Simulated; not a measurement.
# Which is lower?

The two ends of one reaction step of C2H8AlCl, closed shell (PBE0-D4/def2-TZVP).

A:

```tsv
atom	x (Å)	y (Å)	z (Å)
Al1	-0.9119	1.5074	1.0800
C2	0.2668	-0.0904	-0.8116
C3	0.5481	-1.5220	-0.3991
H4	-1.6275	0.2193	1.6427
H5	-1.5265	2.4842	0.0058
H6	0.7720	0.6148	-0.1292
Cl7	0.7679	2.2036	2.1591
H8	-0.8117	0.1053	-0.8661
H9	0.6626	0.1549	-1.7995
H10	0.1034	-2.2244	-1.1065
H11	0.1355	-1.7369	0.5883
H12	1.6214	-1.7156	-0.3637
```

B:

```xyz
12
angstrom
Al -0.8598 0.9696 0.5067
C -0.3328 -0.2949 -0.9018
C 0.2794 -1.6032 -0.4029
H -1.4957 0.4250 1.8621
H -1.0088 2.5277 0.1689
H 1.4020 2.6845 1.1684
Cl 1.5660 1.4514 1.4877
H -1.2334 -0.5124 -1.4934
H 0.3491 0.2045 -1.6004
H 0.5098 -2.2956 -1.2189
H -0.3914 -2.1250 0.2855
H 1.2157 -1.4315 0.1381
```

Basis: def2-TZVPP; cores frozen in the correlated methods. B3LYP uses VWN-RPA correlation.

Q: Which structure is lower at CCSD(T), and by how much? (An estimate is asked for; the value comes from the calculation.)

A: Computed: A, by 169.7 kJ/mol (electronic energy, against the other). By their contacts, A is a complex of AlH₂Cl ([AlH2][Cl]) + C₂H₆ (CC) and B is C₂H₈AlCl ([CH3][CH2][AlH2][ClH]).

All methods give the same order:

```csv
method,E(B) − E(A) (kJ/mol)
SPW92,160.2
PBE-D4,164.7
BLYP-D4,168.0
r2SCAN-D4,174.9
B97M-V,174.1
PBE0-D4,170.4
B3LYP-D4,172.6
r2SCAN0-D4,177.3
BHLYP-D4,179.3
CAM-B3LYP-D4,173.1
wB97X-V,172.1
wB97M-V,170.6
B2PLYP,174.9
PBE-QIDH,174.7
RPA on PBE,162.7
HF,191.4
MP2,172.6
CCSD,172.1
CCSD(T),169.7
```

T1 diagnostic: at most 0.009.

Labels in which every atom is bracketed show which atoms are joined, not bond orders.

For scale, one of the runs: CCSD(T)/def2-TZVPP, 258 basis functions, launched by `dft run in.yaml --threads 4 --pin off --events-out ev --progress --plain --max-ram 9574MiB`. Hardware: 4 CPU threads of an Arm Neoverse V1, shared host. Wall time 120 s; peak host memory 5.6 GiB.
